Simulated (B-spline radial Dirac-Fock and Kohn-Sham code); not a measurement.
# Magnetic form factor of the 6d shell of Mt

System: the free meitnerium atom in the configuration [Rn] 5f14 6d7 7s2 (predicted ground configuration).

Input of the calculation (task.json; shells as n, l, electrons):

```json
{"items": [{
  "Z": 109,
  "q": 0,
  "cfg": [[1, 0, 2], [2, 0, 2], [2, 1, 6], [3, 0, 2], [3, 1, 6], [3, 2, 10], [4, 0, 2], [4, 1, 6], [4, 2, 10], [4, 3, 14], [5, 0, 2], [5, 1, 6], [5, 2, 10], [5, 3, 14], [6, 0, 2], [6, 1, 6], [6, 2, 7], [7, 0, 2]],
  "A": 277,
  "rrms": 6.0196,
  "do": ["scatter"],
  "s": [0.0, 0.05, 0.1, 0.15, 0.2, 0.25, 0.3, 0.35, 0.4, 0.45, 0.5, 0.6, 0.7, 0.8, 0.9, 1.0, 1.1, 1.2, 1.4, 1.6, 1.8, 2.0, 2.5, 3.0, 3.5, 4.0, 5.0, 6.0],
  "pz": [0, 0.1, 0.2, 0.3, 0.4, 0.5, 0.6, 0.8, 1.0, 1.2, 1.4, 1.6, 1.8, 2.0, 2.5, 3.0, 4.0, 5.0, 7.0, 10.0, 15.0, 20.0, 30.0, 40.0, 60.0, 100.0],
  "hv_scatter": [1000, 2000, 5000, 8047.8, 10000, 17479.3, 20000, 30000, 50000, 100000, 200000, 500000, 1000000]
}]}
```

Launch: `python xray_run.py task.json out`

Method: Dirac-Fock densities. Computed with a radial B-spline solver. ⟨j_K⟩ is the integral of the 6d radial density with the spherical Bessel function j_K(4πsr), s = sin θ/λ.

```csv
s (Å⁻¹),⟨j0⟩,⟨j2⟩,⟨j4⟩
0,1.0000,0.0000,0.0000
0.05,0.9203,0.0313,0.0005
0.1,0.7203,0.1033,0.0060
0.15,0.4819,0.1740,0.0219
0.2,0.2717,0.2146,0.0465
0.25,0.1193,0.2199,0.0731
0.3,0.0255,0.1982,0.0950
0.35,-0.0215,0.1615,0.1086
0.4,-0.0369,0.1203,0.1131
0.45,-0.0340,0.0817,0.1095
0.5,-0.0224,0.0495,0.1000
0.6,0.0039,0.0084,0.0717
0.7,0.0191,-0.0066,0.0425
0.8,0.0218,-0.0064,0.0198
0.9,0.0171,-0.0003,0.0058
1,0.0100,0.0059,-0.0009
1.1,0.0037,0.0098,-0.0024
1.2,-0.0004,0.0112,-0.0010
1.4,-0.0024,0.0085,0.0038
1.6,-0.0001,0.0037,0.0066
```

Radial moments of the shell: ⟨r²⟩ = 4.534, ⟨r⁴⟩ = 38.94, ⟨r⁶⟩ = 611.3 in powers of bohr.
